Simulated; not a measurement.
The hassium ion Hs2+, 106 electrons, occupied as [Rn] 5f14 6d5 7s1 (the NIST ground configuration). Method: Dirac Kohn-Sham, PBE, spin-unpolarised, spherical densities, point nucleus; open shells fill j = l - 1/2 first; computed with a radial shooting solver on a logarithmic mesh with Libxc functionals.

Unscreened Slater integrals over Kohn-Sham orbitals (hartree). Large and small components are both included. Empty in this configuration: 7p1/2.

| integral | value |
|---|---|
| F0(6d5/2,6d5/2) | 0.46148 |
| F2(6d5/2,6d5/2) | 0.24513 |
| F4(6d5/2,6d5/2) | 0.16342 |
| F0(6d5/2,7s1/2) | 0.39577 |
| G2(6d5/2,7s1/2) | 0.15407 |
| F0(6d5/2,6d3/2) | 0.47555 |
| F2(6d5/2,6d3/2) | 0.25192 |
| G2(6d5/2,6d3/2) | 0.25080 |
| G4(6d5/2,6d3/2) | 0.16740 |
| F0(6d5/2,5f7/2) | 0.57990 |
| F2(6d5/2,5f7/2) | 0.16700 |
| F4(6d5/2,5f7/2) | 0.082274 |
| G1(6d5/2,5f7/2) | 0.061455 |
| G3(6d5/2,5f7/2) | 0.053077 |
| G5(6d5/2,5f7/2) | 0.042133 |
| F0(6d5/2,7p1/2) | 0.35127 |
| G3(6d5/2,7p1/2) | 0.089039 |
| F0(7s1/2,7s1/2) | 0.35948 |
| F0(7s1/2,6d3/2) | 0.40320 |
| G2(7s1/2,6d3/2) | 0.13990 |
| F0(7s1/2,5f7/2) | 0.45579 |
| G3(7s1/2,5f7/2) | 0.021887 |
| F0(7s1/2,7p1/2) | 0.32768 |
| G1(7s1/2,7p1/2) | 0.21835 |
| F0(6d3/2,6d3/2) | 0.49127 |
| F2(6d3/2,6d3/2) | 0.26120 |
| F0(6d3/2,5f7/2) | 0.61273 |
| F2(6d3/2,5f7/2) | 0.18857 |
| G3(6d3/2,5f7/2) | 0.064902 |
| G5(6d3/2,5f7/2) | 0.051029 |
| F0(6d3/2,7p1/2) | 0.35611 |
| G1(6d3/2,7p1/2) | 0.10906 |
| F0(5f7/2,5f7/2) | 1.1110 |
| F2(5f7/2,5f7/2) | 0.56205 |
| F4(5f7/2,5f7/2) | 0.37256 |
| F6(5f7/2,5f7/2) | 0.27594 |
| F0(5f7/2,7p1/2) | 0.39091 |
| G4(5f7/2,7p1/2) | 0.014764 |
| F0(7p1/2,7p1/2) | 0.30455 |

The calculation behind this took 0.32 s (wall time) on one thread (processor not recorded).
